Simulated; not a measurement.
All-electron atom: the nobelium ion No+ in [Rn] 5f13.5 6d1 7s0.5 (fractional occupations, a model configuration). Calculated with a radial shooting solver on a logarithmic mesh with Libxc functionals: scalar-relativistic Kohn-Sham, PBE, spin-polarised, spherical densities, point nucleus; open shells are filled with parallel spins first (spin-orbit coupling, left out, can overturn this in heavy ions).

Radial electron density D(r) = 4 pi r^2 rho(r):

| r (bohr) | D(r) (e/bohr) | spin D(r) |
|---|---|---|
| 0.0024 | 94.97 | 0.000906 |
| 0.002816 | 107.6 | 0.000980 |
| 0.003305 | 120.1 | 0.00103 |
| 0.003879 | 131.8 | 0.00104 |
| 0.004515 | 141.3 | 0.000996 |
| 0.005299 | 148.8 | 0.000885 |
| 0.006218 | 152.8 | 0.000696 |
| 0.007297 | 153.0 | 0.000428 |
| 0.008563 | 149.4 | 0.0000979 |
| 0.009969 | 143.5 | -0.000235 |
| 0.0117 | 136.7 | -0.000539 |
| 0.01373 | 132.2 | -0.000706 |
| 0.01611 | 133.3 | -0.000634 |
| 0.01891 | 142.4 | -0.000244 |
| 0.02201 | 158.4 | 0.000443 |
| 0.02583 | 179.6 | 0.00145 |
| 0.03031 | 198.4 | 0.00267 |
| 0.03557 | 207.1 | 0.00408 |
| 0.04174 | 201.4 | 0.00587 |
| 0.04859 | 185.5 | 0.00841 |
| 0.05702 | 168.6 | 0.0126 |
| 0.06692 | 164.6 | 0.0187 |
| 0.07853 | 178.0 | 0.0269 |
| 0.09216 | 197.5 | 0.0376 |
| 0.1081 | 202.2 | 0.0532 |
| 0.1259 | 183.2 | 0.0772 |
| 0.1477 | 151.0 | 0.114 |
| 0.1734 | 132.4 | 0.155 |
| 0.2035 | 139.3 | 0.174 |
| 0.2388 | 152.6 | 0.145 |
| 0.278 | 145.2 | 0.0782 |
| 0.3262 | 112.3 | 0.0127 |
| 0.3828 | 75.96 | 0.0181 |
| 0.4492 | 57.60 | 0.125 |
| 0.5271 | 55.52 | 0.301 |
| 0.6137 | 54.85 | 0.462 |
| 0.7202 | 47.63 | 0.558 |
| 0.8451 | 36.68 | 0.559 |
| 0.9918 | 27.06 | 0.494 |
| 1.164 | 19.99 | 0.423 |
| 1.355 | 14.64 | 0.399 |
| 1.59 | 9.780 | 0.437 |
| 1.866 | 5.868 | 0.514 |
| 2.19 | 3.189 | 0.575 |
| 2.57 | 1.650 | 0.575 |
| 3.015 | 0.8749 | 0.506 |
| 3.51 | 0.5030 | 0.392 |
| 4.119 | 0.2795 | 0.254 |
| 4.834 | 0.1416 | 0.137 |
| 5.673 | 0.06128 | 0.0606 |
| 6.657 | 0.02149 | 0.0214 |
| 7.75 | 0.006243 | 0.00623 |
| 9.095 | 0.001265 | 0.00126 |
| 10.67 | 0.0001826 | 0.000183 |

D(r) has 5 maxima, at r = 0.00679, 0.0361, 0.103, 0.247, 0.562 bohr, and minima at 0.0145, 0.0643, 0.179, 0.502 bohr, inside which lie 1.81, 10.72, 30.33, 63.52 electrons.

Timing: the run behind this took 0.27 s (wall time) on one thread (processor not recorded).
